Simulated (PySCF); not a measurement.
Static polarisabilities and like-pair C6 coefficients by linear response at B3LYP/def2-SVPD (PySCF, frozen core in the response, non-relativistic, gas phase), PBE0-D3(BJ)/def2-SVP geometries, one conformer each; atomic units unless stated. Spin–orbit coupling is left out although an atom past zinc is present.

```json
{"label": "P", "species": "`C=[C](C)[AlH2-][AsH3+]`", "α": "105.5", "C6": "3562"}
{"label": "Q", "species": "`O=C([O-])/C=C/C(F)=C(F)F`", "α": "87.2", "C6": "2712"}
{"label": "R", "species": "`N#C[C@@H]1CCC[S@](=O)C1`", "α": "97.5", "C6": "3985"}
{"label": "S", "species": "`CC(C)(C)[N+](=O)[O-]`", "α": "66.5", "C6": "2027"}
{"label": "T", "species": "`FC1=[C](F)[GeH2][CH]=C1`", "α": "74.9", "C6": "2116"}
{"label": "U", "species": "`C(C)OCC(N)=O`", "α": "68.3", "C6": "2082"}
```

Estimate the unlike-pair coefficients by the rule C6(AB) = 2·C6(AA)·C6(BB) / [C6(AA)·αB/αA + C6(BB)·αA/αB], and compare with the geometric mean, for PQ, PR, PS, QR, RS, RT, ST and SU.

| pair | combination rule | geometric mean | ratio |
| --- | --- | --- | --- |
| PQ | 3103 | 3108 | 0.999 |
| PR | 3734 | 3767 | 0.991 |
| PS | 2645 | 2687 | 0.984 |
| QR | 3277 | 3287 | 0.997 |
| RS | 2839 | 2842 | 0.999 |
| RT | 2900 | 2904 | 0.999 |
| ST | 2061 | 2071 | 0.995 |
| SU | 2054 | 2054 | 1.000 |

The rule is exact for one-pole polarisabilities and never exceeds the geometric mean; the two meet where both partners have the same effective excitation energy. These unlike-pair values are estimates, not computed integrals.

Run times: 6 timed runs behind this (TDDFT B3LYP/def2-SVPD; inputs of 11 to 18 atoms) needed 32 s to 3 min of wall time each (median 42 s), on one thread of various Arm Neoverse and Intel Xeon processors (where recorded). Some hosts were shared, so the times are rough.
